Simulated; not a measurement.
A structure relaxed at PBE0-D4/def2-SVP, charge 0, singlet:

| atom | x (Å) | y (Å) | z (Å) |
| --- | --- | --- | --- |
| Ru1 | 0.0803 | 0.5113 | -0.4304 |
| C2 | -0.9284 | -0.6614 | 1.2457 |
| C3 | -1.3827 | -0.1278 | 2.5632 |
| C4 | -1.7067 | -0.7875 | 0.0640 |
| C5 | -0.9112 | -1.4254 | -0.9469 |
| C6 | 0.3609 | -1.7147 | -0.3786 |
| C7 | 0.3679 | -1.2200 | 0.9571 |
| H8 | -0.5594 | 0.3560 | 3.1062 |
| H9 | -1.7607 | -0.9490 | 3.1931 |
| H10 | -2.1924 | 0.6041 | 2.4408 |
| H11 | -2.7393 | -0.4588 | -0.0507 |
| H12 | -1.2304 | -1.6786 | -1.9567 |
| H13 | 1.1885 | -2.2154 | -0.8802 |
| H14 | 1.1990 | -1.2942 | 1.6576 |
| C15 | 0.7880 | 1.9162 | 0.5727 |
| O16 | 1.2128 | 2.7482 | 1.2354 |
| C17 | -0.6979 | 1.6838 | -1.6576 |
| O18 | -1.2145 | 2.3766 | -2.4086 |
| Si19 | 2.0085 | 0.5973 | -1.7321 |
| Cl20 | 3.6628 | -0.2183 | -0.7553 |
| Cl21 | 1.8321 | -0.5241 | -3.4836 |
| Cl22 | 2.6226 | 2.4817 | -2.3553 |

(1) Give its formula, name or SMILES.

(2) Summarise the bond lengths by kind (pairs closer than 1.2 times the sum of covalent radii, bridged metal pairs left out).

## Answers

(1) Ru(C5H4Me)(CO)2(SiCl3) (C8H7Cl3O2RuSi).

(2) 7 × C–Ru 1.87 to 2.28 Å; 6 × C–C 1.42 to 1.49 Å; 3 × Cl–Si 2.08 to 2.09 Å; 2 × C–O 1.14 to 1.15 Å; 1 × Ru–Si 2.33 Å; 7 × C–H 1.09 to 1.10 Å. The metal has 8 neighbours: C 2.28 Å, C 2.26 Å, C 2.24 Å, C 2.24 Å, C 2.24 Å, C 1.87 Å, C 1.87 Å, Si 2.33 Å.

In the def2 sets Ru takes a core potential; there is no spin–orbit coupling. The relaxation made no stability test and no search for a lower SCF solution.

Cost: the PBE0-D4/def2-SVP relaxation behind this (22 atoms in its input) took 2.2 min (wall time) on 4 threads of Arm Neoverse V2. Command: `dft run in.yaml --threads 4 --pin off --events-out ev --progress --plain --max-ram 6963MiB`. The host was shared, so the time is rough. The program was a development build.
